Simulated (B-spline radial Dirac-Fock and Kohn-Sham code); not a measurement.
**X-ray scattering factor of Bh⁷²⁺**

System: the Bh⁷²⁺ ion in the configuration 1s2 2s2 2p6 3s2 3p6 3d10 4s2 4p5 (predicted ground configuration).

These are calculated numbers from a radial B-spline solver; the model is Dirac-Fock densities. f₀ is the Fourier transform of the spherical electron density, S the Waller-Hartree incoherent function, and s = sin θ/λ. The electron scattering factor follows from the Mott-Bethe formula f_e = 0.023934 Å⁻¹·(Z − f₀)/s².

```
s (Å⁻¹)      f₀       S  f_e (Å)
      0  35.000   0.000        –
   0.05  34.986   0.014  689.431
    0.1  34.945   0.057  172.457
   0.15  34.876   0.127   76.721
    0.2  34.780   0.224   43.213
   0.25  34.658   0.348   27.703
    0.3  34.509   0.497   19.278
   0.35  34.335   0.671   14.197
    0.4  34.136   0.868   10.900
   0.45  33.913   1.086    8.638
    0.5  33.667   1.323    7.021
    0.6  33.110   1.852    4.912
    0.7  32.474   2.440    3.640
    0.8  31.768   3.073    2.813
    0.9  31.004   3.739    2.246
      1  30.191   4.425    1.838
    1.1  29.341   5.123    1.536
    1.2  28.464   5.823    1.305
    1.4  26.669   7.208    0.981
    1.6  24.878   8.548    0.768
    1.8  23.148   9.827    0.619
      2  21.517  11.037    0.511
    2.5  17.989  13.731    0.341
      3  15.217  15.959    0.244
    3.5  13.005  17.826    0.184
      4  11.173  19.464    0.143
      5   8.358  22.313    0.094
      6   6.562  24.672    0.067
```

f₀ starts at the number of electrons, 35, and has fallen to half at s ≈ 2.59 Å⁻¹. The sum of ⟨r²⟩ over the electrons is 0.7500 bohr². For an ion f_e diverges as s goes to zero, because of the net charge.
